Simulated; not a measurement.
Reactions of `CC1([SiH3])BC1`.

Calculated with an electronic-structure code (gas phase, PBE0-D4/def2-TZVP geometries, no zero-point term in ΔE). CCSD(T)/CBS is the MP2 limit (def2-TZVPP, def2-QZVPP) plus CCSD(T) − MP2 in def2-TZVPP, frozen cores. DFT in def2-TZVPP. For Ge, Se outer-core shells are correlated without core-valence functions, which leaves a few kJ/mol of doubt a bond. Scalar relativity is left out up to krypton. Each species was taken in one conformer, which may not be the lowest.

| reaction | ωB97M-V (kcal/mol) | CCSD(T)/CBS(def2) (kcal/mol) |
| --- | --- | --- |
| `CC1([SiH3])BC1` + `O[Si]1(Cl)CO1` → `[SiH3]O[Si]1(Cl)CO1` + `CC1BC1` | -20.7 | -20.9 |
| `CC1([SiH3])BC1` + `[AlH2][SeH]` → `[AlH2][Se][SiH3]` + `CC1BC1` | -11.8 | -12.0 |
| `CC1([SiH3])BC1` + `[OH][GeH]([F])[SH]` → `[OH][GeH]([F])[S][SiH3]` + `CC1BC1` | -11.5 | -11.4 |
| `CC1([SiH3])BC1` + `NCCS` → `NCC([SiH3])S` + `CC1BC1` | 3.9 | 4.5 |
| `CC1([SiH3])BC1` + `[OH][GeH]([F])[F]` → `[F][GeH]([F])[O][SiH3]` + `CC1BC1` | -19.4 | -19.7 |
| `CC1([SiH3])BC1` + `BN[SiH2]F` → `BN([SiH3])[SiH2]F` + `CC1BC1` | -5.7 | -5.8 |

Largest T1 diagnostic: 0.012, for `BN([SiH3])[SiH2]F`.

Wall-clock times of runs on species here: CCSD(T)/def2-TZVPP single point (13 runs), 2.1 s to 7.1 min each. They ran on 2 to 4 threads of various AMD EPYC, Arm Neoverse and Intel Xeon processors (where recorded), plus one NVIDIA H100 GPU for one of the runs. Some shared hosts and GPUs; development build.
